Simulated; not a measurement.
The gradient vanishes at this geometry of [Cl2HSi]+.

```xyz
4

Cl    -1.7690    -0.5724    -0.1496
Si     0.0076    -0.0708     0.6673
Cl     1.7578    -0.5948    -0.1916
H      0.0035     1.2382    -0.3261
```
Charge +1, spin multiplicity 3.

Problem. Is this stationary point a minimum or a saddle point for r2SCAN/def2-TZVP, unrestricted as run? Give the evidence from the Hessian.

Solution. Minimum. Vibrational wavenumbers (cm⁻¹): 160, 179, 429, 494, 641, 1278. At this level the state lies 3.25 eV above the end found at multiplicity 1. At this point <S²> = 2.01.
